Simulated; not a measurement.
The numbers below are computed, except where a source is named.
Species: Fr26+. Configuration: [Kr] 4d10 4f14 5s1.

Level of theory: scalar-relativistic Kohn-Sham, LDA (Slater exchange, VWN5 correlation), spin-polarised, spherical densities, finite nucleus; open shells are filled with parallel spins first (spin-orbit coupling, left out, can overturn this in heavy ions); Fermi nuclear charge, rms radius 5.6951 fm (a radial shooting solver on a logarithmic mesh with Libxc functionals).

Energy parts (eV):
part                       energy
total                  -651692.94
kinetic                 750362.03
electron-nucleus      -1594076.22
Hartree                 202608.59
exchange-correlation    -10587.34

Orbitals (lengths in bohr, moments of r in powers of bohr; r(90%) holds 90 % of the orbital's charge):
orbital  occ.  eigenvalue (eV)      <r^2>      <r>  r(90%)
1s up       1        -101943.0  0.0003060  0.01481  0.0273
1s down     1        -101942.6  0.0003060  0.01481  0.0273
2s up       1        -19221.16   0.004602  0.06224  0.0970
2s down     1        -19220.91   0.004602  0.06224  0.0970
2p up       3        -16371.84   0.004003  0.05718  0.0934
2p down     3        -16371.61   0.004003  0.05718  0.0934
3s up       1        -5248.065    0.02946   0.1604   0.235
3s down     1        -5247.827    0.02946   0.1604   0.235
3p up       3        -4444.058    0.03095   0.1633   0.244
3p down     3        -4443.821    0.03095   0.1633   0.244
3d up       5        -3684.999    0.02564   0.1481   0.229
3d down     5        -3684.768    0.02564   0.1481   0.229
4s up       1        -1764.007     0.1365   0.3479   0.497
4s down     1        -1763.576     0.1364   0.3479   0.497
4p up       3        -1498.080     0.1562   0.3712   0.536
4p down     3        -1497.562     0.1561   0.3710   0.535
4d up       5        -1210.100     0.1693   0.3840   0.567
4d down     5        -1209.473     0.1690   0.3837   0.566
4f up       7        -897.8418     0.1677   0.3797   0.586
4f down     7        -897.1480     0.1672   0.3791   0.585
5s up       1        -818.8434     0.5147   0.6802   0.948
5s down     0        -815.8342     0.5138   0.6796   0.947
5p up       0        -723.3510     0.5993   0.7329    1.02
5p down     0        -720.1710     0.5990   0.7326    1.02
6s up       0        -478.6330      1.418    1.129    1.55
6s down     0        -476.9550      1.426    1.133    1.56

The highest occupied level is 5s up at -818.84 eV. Summed over all electrons, <r^2> = 6.295 bohr^2, which gives a Langevin (diamagnetic) susceptibility term of -4.99 x 10^-6 cm^3/mol.

The run behind this took 0.25 s (wall time) on one thread (processor not recorded).
